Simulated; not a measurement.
```xyz
8

F     1.729   -1.593    0.282
C     0.836   -0.642    0.044
C    -0.391   -0.646    0.654
B    -1.168    0.581    0.165
Al    0.522    1.015   -0.985
H    -0.689   -1.426    1.358
H    -2.270    0.893    0.493
H     1.431    1.817   -2.012
```

The species carries charge 0 and has multiplicity 1.

(1) List the B3LYP/def2-TZVPP orbital energies in eV. (An estimate is asked.)

## Answers

(1) Computed: Occupied: -1524.38, -672.42, -279.29, -276.97, -183.42, -112.37, -73.11, -72.95, -72.87, -33.94, -21.30, -16.51, -14.44, -13.51, -13.18, -12.25, -10.42, -9.57, -8.23, -8.08, -6.81. Lowest empty: -2.11, -1.87, 0.15, 0.41, 1.34, 1.47, 1.82, 2.34.

B3LYP here is the variant with VWN-RPA as its local correlation; programs differ in this.
